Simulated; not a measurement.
C₈H₁₄In₂⁺, that is (Me2In-mu-CCH)2 with one electron fewer, relaxed as a doublet with UKS PBE-D4/def2-SVP, starting from the PBE-D4/def2-SVP geometry of the neutral singlet. Force threshold 0.03 eV/Å.

In the def2 sets In takes a core potential; there is no spin–orbit coupling. The relaxation made no stability test and no search for a lower SCF solution.

Start:

```xyz
24

In   -0.989    0.486    1.216
C    -1.746    2.472    0.769
C    -1.107   -1.055    2.740
C     1.320    0.668    0.800
C     2.275    1.172    1.412
In    0.990   -0.487   -1.218
C     1.101    1.073   -2.725
C     1.760   -2.476   -0.810
C    -1.313   -0.689   -0.794
C    -2.291   -1.192   -1.370
H    -1.289    2.812   -0.180
H    -2.846    2.443    0.655
H    -1.477    3.177    1.579
H    -2.155   -1.382    2.874
H    -0.493   -1.915    2.412
H    -0.714   -0.670    3.701
H     3.109    1.611    1.949
H     0.431    1.899   -2.421
H     0.777    0.681   -3.708
H     2.138    1.453   -2.803
H     1.442   -3.178   -1.605
H     1.354   -2.815    0.161
H     2.866   -2.455   -0.758
H    -3.144   -1.632   -1.874
```

| step | energy (eV) | largest force component (eV/Å) | SCF passes |
| --- | --- | --- | --- |
| 1 | -18842.6512 | 0.771 | 43 |
| 2 | -18842.7544 | 0.290 | 28 |
| 3 | -18842.7899 | 0.178 | 25 |
| 4 | -18842.7983 | 0.089 | 26 |
| 5 | -18842.8092 | 0.075 | 25 |
| 6 | -18842.8108 | 0.054 | 25 |
| 7 | -18842.8116 | 0.039 | 24 |
| 8 | -18842.8146 | 0.129 | 26 |
| 9 | -18842.8210 | 0.218 | 26 |
| 10 | -18842.8377 | 0.375 | 30 |
| 11 | -18842.8801 | 0.602 | 35 |
| 12 | -18842.9349 | 0.707 | 35 |
| 13 (rejected) | -18842.9036 | 0.594 | 30 |
| 14 | -18842.9832 | 0.284 | 25 |
| 15 | -18843.0009 | 0.221 | 24 |
| 16 | -18843.0202 | 0.318 | 22 |
| 17 | -18843.0366 | 0.360 | 23 |
| 18 | -18843.0482 | 0.330 | 24 |
| 19 | -18843.0614 | 0.076 | 22 |
| 20 | -18843.0661 | 0.038 | 23 |
| 21 (rejected) | -18843.0653 | 0.557 | 23 |
| 22 | -18843.0686 | 0.183 | 23 |
| 23 | -18843.0696 | 0.119 | 23 |
| 24 | -18843.0700 | 0.075 | 23 |
| 25 | -18843.0702 | 0.010 | 23 |

Force components are those of the run's own axes.

End:

Cartesian coordinates in Å:
```
In -1.265 0.617 1.557
C -1.857 2.562 0.879
C -1.167 -1.091 2.847
C 1.289 0.678 0.762
C 1.687 1.282 1.769
In 0.858 -0.376 -1.092
C 1.564 0.534 -3.031
C 2.049 -2.310 -1.404
C -1.280 -0.650 -0.800
C -2.497 -0.882 -0.776
H -1.374 2.758 -0.096
H -2.957 2.593 0.764
H -1.536 3.323 1.615
H -2.180 -1.519 2.968
H -0.496 -1.841 2.391
H -0.771 -0.785 3.834
H 2.055 1.811 2.644
H 1.050 1.514 -2.993
H 1.204 -0.127 -3.838
H 2.663 0.605 -2.967
H 1.659 -2.754 -2.335
H 1.756 -2.843 -0.479
H 3.107 -2.005 -1.445
H -3.563 -1.093 -0.773
```

By distances, no bond broke or formed. The bond that changes most is In1–C9, from 2.35 to 2.68 Å (atoms count from 1).

No frequencies were taken in this run, so the end may be a saddle point.

Run time 49 s (2 threads of AMD EPYC 7R13 on a shared host and a share (18 GiB) of an NVIDIA H100 80GB HBM3), peak host memory 0.94 GiB.
